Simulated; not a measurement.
Reaction (redistribution): `[CH3][Ga]([CH3])[NH2]` + `C[O][Sc]([Cl])[Cl]` → `C[O][Ga]([CH3])[NH2]` + `[CH3][Sc]([Cl])[Cl]`

Computed with an electronic-structure code on PBE0-D4/def2-TZVP structures; ΔE is electronic, products minus reactants. CCSD(T)/CBS is the MP2 limit (def2-TZVPP, def2-QZVPP) plus CCSD(T) − MP2 in def2-TZVPP, frozen cores. Functionals use def2-TZVPP. B3LYP here is the variant with VWN-RPA as its local correlation; programs differ in this. For Ga, Sc outer-core shells are correlated without core-valence functions, which leaves a few kJ/mol of doubt a bond. Scalar relativity is left out up to krypton. Each species was taken in one conformer, which may not be the lowest.

`[CH3][Ga]([CH3])[NH2]`:

```xyz
12

C    -1.783   -0.525   -0.432
Ga    0.062    0.071   -0.101
C     1.105   -0.248    1.536
N     0.881    1.007   -1.435
H    -2.138   -0.213   -1.415
H    -1.851   -1.615   -0.373
H    -2.460   -0.119    0.323
H     1.197   -1.319    1.731
H     2.109    0.175    1.464
H     0.607    0.195    2.401
H     0.450    1.230   -2.316
H     1.821    1.361   -1.383
```

`C[O][Sc]([Cl])[Cl]`:

```xyz
8

C     1.078    0.226   -1.032
O     0.086    0.028   -0.074
Sc   -1.215   -0.253    1.165
Cl   -2.356   -2.252    1.116
Cl   -1.643    1.404    2.705
H     2.051    0.356   -0.550
H     0.864    1.123   -1.622
H     1.135   -0.633   -1.708
```

`C[O][Ga]([CH3])[NH2]`:

Cartesian coordinates in Å:
```
C 1.277 -1.669 -0.888
O 0.155 -0.854 -1.079
Ga -0.349 0.380 0.121
C -1.935 1.441 -0.257
N 0.721 0.485 1.585
H 1.188 -2.306 0.003
H 2.207 -1.091 -0.794
H 1.388 -2.330 -1.754
H -1.905 1.800 -1.287
H -2.016 2.296 0.414
H -2.830 0.826 -0.144
H 0.573 1.122 2.348
H 1.526 -0.098 1.732
```

`[CH3][Sc]([Cl])[Cl]`:

Z-matrix (Å, degrees):
```
C
Sc 1 2.140
H 1 1.096 2 111.7
H 1 1.096 2 112.1 3 122.0
H 1 1.099 2 110.2 3 -118.7
Cl 2 2.292 1 116.0 3 -146.4
Cl 2 2.292 1 115.7 3 34.4
```

```tsv
level	ΔE (kJ/mol)	difference from CCSD(T)/CBS
LDA (SPW92)	150.0	8.8
r2SCAN-D4	140.8	-0.4
BHLYP-D4	139.4	-1.8
ωB97M-V	138.9	-2.3
B3LYP	144.2	3.0
BHLYP	141.0	-0.2
HF/def2-SVP	147.9	6.7
MP2/def2-SVP	166.1	24.9
MP2/def2-TZVPP	147.2	6.0
CCSD/CBS(def2)	138.7	-2.5
CCSD(T)/CBS	141.2	0
```

Largest T1 diagnostic among the species: 0.015.

At CCSD(T), def2-SVP lies +21.0 kJ/mol from the extrapolated value and def2-TZVPP +1.9 kJ/mol. Leaving LDA and LC-ωPBE aside and taking each functional with its dispersion term where it has one, the values, not all of them listed here, spread over 7.7 kJ/mol, from r2SCAN0-D4 to B2PLYP. LDA lies +4.7 kJ/mol from PBE without D4.

CCSD(T)/CBS has its own doubt, a few kJ/mol and more with outer-core shells, so smaller differences from it don't rank the levels.

Wall-clock times of runs on species here (7 to 13 atoms): PBE0-D4/def2-TZVPP single point (4 runs), 2.8 to 4.5 s each on 2 to 4 threads, plus one NVIDIA H100 GPU for one of the runs; CCSD(T)/def2-SVP single point (4 runs), 2.8 to 8.5 s each on 2 to 4 threads, plus one NVIDIA H100 GPU for one of the runs; wB97M-V/def2-TZVPP single point (4 runs), 11 to 17 s each on 2 to 4 threads, plus one NVIDIA H100 GPU for one of the runs; PBE0-D4/def2-TZVP vibrational analysis (4 runs), 83 s to 3.2 min each on 2 to 4 threads, plus one NVIDIA H100 GPU for one of the runs. They ran on various AMD EPYC and Arm Neoverse processors (where recorded). Some hosts and some GPUs were shared, so the times are rough. The program was a development build.
